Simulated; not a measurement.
Results of a calculation; reference values are marked as such.
U75+, 17 electrons, occupied as [Ne] 3s2 3p5 (the NIST ground configuration).

Code: a radial shooting solver on a logarithmic mesh with Libxc functionals. Model: non-relativistic Kohn-Sham, LB94 model potential, spin-polarised, spherical densities, point nucleus; open shells are filled with parallel spins first (spin-orbit coupling, left out, can overturn this in heavy ions); relativity is left out, which matters for an element this heavy.

Energy parts (eV):
kinetic: 510302.08
electron-nucleus: -1059178.80
Hartree: 44188.35
(The LB94 potential has no energy functional, so no total or exchange-correlation energy is given.)

Orbitals (lengths in bohr, moments of r in powers of bohr; r(max) is where P^2 peaks):
| orbital | occ. | eigenvalue (eV) | <r^2> | r(max) |
|---|---|---|---|---|
| 1s up | 1 | -107197.2 | 0.0003602 | 0.01091 |
| 1s down | 1 | -107197.2 | 0.0003602 | 0.01091 |
| 2s up | 1 | -23770.17 | 0.005403 | 0.05873 |
| 2s down | 1 | -23769.24 | 0.005404 | 0.05874 |
| 2p up | 3 | -23278.77 | 0.003961 | 0.04544 |
| 2p down | 3 | -23275.46 | 0.003962 | 0.04545 |
| 3s up | 1 | -9810.467 | 0.02899 | 0.1527 |
| 3s down | 1 | -9801.704 | 0.02899 | 0.1527 |
| 3p up | 3 | -9614.701 | 0.02599 | 0.1422 |
| 3p down | 2 | -9607.068 | 0.02598 | 0.1422 |
| 3d up | 0 | -9318.280 | 0.01891 | 0.1088 |
| 3d down | 0 | -9315.022 | 0.01888 | 0.1086 |
| 4s up | 0 | -5343.805 | 0.09552 | 0.2963 |
| 4s down | 0 | -5339.885 | 0.09559 | 0.2964 |

The highest occupied level is 3p down at -9607.1 eV. The density falls to 0.001 e/bohr^3 at r = 0.48 bohr.

Run time: the run behind this took 0.1 s (wall time) on one thread (processor not recorded).
